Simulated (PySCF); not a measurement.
Screening by computed properties: pick the candidate that meets the target.

All species are isolated and taken at one optimised geometry, non-relativistic unless stated. Electronic properties by PySCF.

The conformers computed, where there is a choice (atom-mapped SMILES and torsion angles):
- `[CH3:1][Si@@H:2]([PH2:3])[CH2:4][SiH3:5]`: C1–Si2–C4–Si5 -59°, H–P3–Si2–C1 -83°, H–P3–Si2–C1 -175°
- `[CH2:1]=[CH:2][CH2:3]/[C:4](=[CH:5]\[CH2:6][CH3:7])[C:8]([CH3:9])=[O:10]`: C1–C2–C3–C4 124°, C2–C3–C4–C5 -74°, C4–C5–C6–C7 -162°, C3–C4–C8–C9 -171°
- `[O:1]=[CH:2][C:3]1=[CH:4][O:5][CH:6]=[CH:7][O:8]1`: O1–C2–C3–C4 0°
- `[CH3:1][C:2]([CH3:3])([CH3:4])[SiH2:5][OH:6]`: C1–C2–Si5–O6 -60°, H–O6–Si5–C2 -54°
- `[F:1][C:2]([F:3])([F:4])[SiH2:5][CH2:6][SiH2:7][PH:8][SiH3:9]`: F1–C2–Si5–C6 -159°, C2–Si5–C6–Si7 -57°, Si5–C6–Si7–P8 -165°, C6–Si7–P8–Si9 -172°
- `[CH3:1][CH2:2][C@@H:3]1[C:4]([F:5])([F:6])[C@:7]1([F:8])[Cl:9]`: C1–C2–C3–C4 155°

Task: Wanted: smallest rotational constant below 1.2 GHz (GFN2-xTB) and HOMO–LUMO gap below 6 eV (PBE0/pcSseg-1), at GFN2-xTB geometries. Which candidate meets both?
A. `C=CC/C(=C\CC)C(C)=O`
B. `FC(F)(F)[SiH2]C[SiH2]P[SiH3]`
C. `C1=COC=C(O1)C=O`
D. `C[Si@@H](P)C[SiH3]`
E. `CC(C)(C)[SiH2]O`

Result: A. Computed values:
| species | smallest rotational constant | HOMO–LUMO gap |
| --- | --- | --- |
| FC(F)(F)[SiH2]C[SiH2]P[SiH3] | 0.282 GHz | 7.18 eV |
| C=CC/C(=C\CC)C(C)=O | 0.629 GHz | 5.66 eV |
| C[Si@@H](P)C[SiH3] | 1.168 GHz | 7.71 eV |
| C1=COC=C(O1)C=O | 1.236 GHz | 4.16 eV |
| CC(C)(C)[SiH2]O | 1.836 GHz | 8.31 eV |

Task: Wanted: dipole moment below 2 D (PBE0/pcSseg-1) and HOMO energy above -7.5 eV (PBE0/pcSseg-1), at GFN2-xTB geometries. Which candidate meets both?
A. `C[Si@@H](P)C[SiH3]`
B. `CC(C)(C)[SiH2]O`
C. `C([C@@H]1C(F)([C@@]1(Cl)F)F)C`
D. `C=CC/C(=C\CC)C(C)=O`

Result: A. Computed values:
```csv
species,dipole moment,HOMO energy
C[Si@@H](P)C[SiH3],1.36 D,-7.30 eV
CC(C)(C)[SiH2]O,1.67 D,-7.66 eV
C([C@@H]1C(F)([C@@]1(Cl)F)F)C,2.67 D,-8.27 eV
C=CC/C(=C\CC)C(C)=O,3.52 D,-7.10 eV
```

Time and hardware: 6 timed runs behind this (PBE0/pcSseg-1 NMR shielding; inputs of 12 to 24 atoms) needed 15 s to 2.7 min of wall time each (median 33 s), on one thread of various AMD EPYC and Intel Xeon processors (where recorded). Some hosts were shared with other jobs, which can slow a run.
